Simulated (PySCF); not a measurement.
Al(F)(Me)2(OH2) (C2H8AlFO), SMILES O.[CH3][Al]([F])[CH3] (of its parts, which are bonded in the computed structure), neutral, multiplicity 1.

The structure is a stationary point at B3LYP-D3(BJ)/def2-SVP. The structure was generated by enumeration; whether it is a known compound was not checked.

Computed with PySCF with B3LYP-D3(BJ)/def2-SVP.

Frequencies are harmonic and unscaled.

| mode | ν (cm⁻¹) | IR (km/mol) | Raman (Å⁴/amu) | depolarisation | moving atoms (share of kinetic energy) |
|---|---|---|---|---|---|
| 1 | 82 | 0.1 | 0.0 | – | H 98 % |
| 2 | 99 | 0.1 | 0.1 | 0.72 | H 96 % |
| 3 | 136 | 5.2 | 0.8 | 0.72 | O 32 %, H 28 %, C 27 %, F 10 % |
| 4 | 142 | 0.9 | 0.4 | 0.75 | O 28 %, H 27 %, C 26 %, F 16 % |
| 5 | 165 | 9.3 | 1.2 | 0.61 | H 35 %, C 28 %, Al 19 %, F 12 % |
| 6 | 206 | 12.8 | 1.7 | 0.75 | H 42 %, F 23 %, C 19 %, Al 14 % |
| 7 | 213 | 42.8 | 0.4 | 0.71 | H 29 %, F 28 %, Al 19 %, O 16 %, C 8 % |
| 8 | 256 | 77.2 | 1.3 | 0.75 | H 77 %, F 15 % |
| 9 | 377 | 25.6 | 0.8 | 0.05 | O 55 %, Al 32 %, H 10 % |
| 10 | 509 | 210.8 | 1.5 | 0.75 | H 84 %, O 11 % |
| 11 | 542 | 21.2 | 17.2 | 0.10 | C 62 %, H 25 %, F 9 % |
| 12 | 597 | 74.4 | 0.9 | 0.26 | H 70 %, C 16 % |
| 13 | 609 | 1.7 | 1.5 | 0.59 | H 68 %, C 26 % |
| 14 | 635 | 6.3 | 1.9 | 0.60 | H 72 %, C 9 % |
| 15 | 685 | 32.7 | 1.1 | 0.74 | H 55 %, F 21 %, C 19 % |
| 16 | 701 | 99.9 | 0.8 | 0.72 | H 64 %, C 22 %, Al 11 % |
| 17 | 729 | 187.7 | 0.8 | 0.66 | Al 42 %, H 34 %, C 22 % |
| 18 | 834 | 178.2 | 0.3 | 0.53 | Al 45 %, F 25 %, H 23 % |
| 19 | 1222 | 27.0 | 1.3 | 0.07 | H 79 %, C 21 % |
| 20 | 1225 | 36.0 | 0.8 | 0.55 | H 79 %, C 21 % |
| 21 | 1428 | 0.6 | 17.5 | 0.75 | H 95 % |
| 22 | 1433 | 0.1 | 7.5 | 0.75 | H 95 % |
| 23 | 1436 | 1.3 | 9.4 | 0.74 | H 95 % |
| 24 | 1441 | 1.9 | 13.5 | 0.75 | H 96 % |
| 25 | 1603 | 80.9 | 5.2 | 0.66 | H 93 % |
| 26 | 3002 | 10.1 | 109.0 | 0.01 | H 97 % |
| 27 | 3010 | 5.8 | 159.6 | 0.00 | H 97 % |
| 28 | 3082 | 20.8 | 85.3 | 0.73 | H 91 %, C 9 % |
| 29 | 3085 | 14.5 | 97.2 | 0.75 | H 91 %, C 9 % |
| 30 | 3090 | 18.5 | 99.7 | 0.75 | H 91 %, C 9 % |
| 31 | 3098 | 17.4 | 103.7 | 0.73 | H 91 %, C 9 % |
| 32 | 3705 | 97.4 | 59.3 | 0.08 | H 96 % |
| 33 | 3832 | 131.2 | 38.7 | 0.46 | H 93 % |
